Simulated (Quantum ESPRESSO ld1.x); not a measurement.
Values are calculated unless marked as measured or tabulated.
Q: The mean radii <r> (bohr) of the occupied orbitals of an atom or ion are listed with their occupations. Level of theory: Dirac Kohn-Sham, Wu-Cohen GGA, spin-unpolarised, spherical densities, point nucleus (ld1.x of Quantum ESPRESSO 7.5).

| orbital | occ. | <r> |
|---|---|---|
| 1s1/2 | 2 | 0.01432 |
| 2s1/2 | 2 | 0.05941 |
| 2p1/2 | 2 | 0.04832 |
| 2p3/2 | 4 | 0.05815 |
| 3s1/2 | 2 | 0.1546 |
| 3p1/2 | 2 | 0.1455 |
| 3p3/2 | 4 | 0.1632 |
| 3d3/2 | 4 | 0.1410 |
| 3d5/2 | 6 | 0.1463 |
| 4s1/2 | 2 | 0.3375 |
| 4p1/2 | 2 | 0.3365 |
| 4p3/2 | 4 | 0.3724 |
| 4d3/2 | 4 | 0.3710 |
| 4d5/2 | 6 | 0.3820 |
| 4f5/2 | 6 | 0.3761 |
| 4f7/2 | 8 | 0.3817 |
| 5s1/2 | 2 | 0.7147 |
| 5p1/2 | 2 | 0.7480 |
| 5p3/2 | 4 | 0.8286 |
| 5d3/2 | 4 | 0.9465 |
| 5d5/2 | 6 | 0.9764 |
| 6s1/2 | 2 | 1.597 |
| 6p1/2 | 1.66667 | 1.786 |
| 6p3/2 | 3.33333 | 1.993 |
| 5f5/2 | 0.428571 | 1.717 |
| 5f7/2 | 0.571429 | 1.757 |

Name the element and its charge. Open shells, if any, are shared by 2j + 1.

A: Z = 89, actinium, charge +3: Ac3+ in [Hg] 6p5 5f1. The 1s radius gives Z: for a bare nucleus <r> = (2 gamma + 1)/(2Z) with gamma = sqrt(1 - (Z/c)^2), 0.01416 bohr for Z = 89, and screening makes it slightly larger (0.01432 here). The occupations add up to 86, and the charge is Z minus that.

Cost: the run behind this took 2.8 s on one thread (processor not recorded).
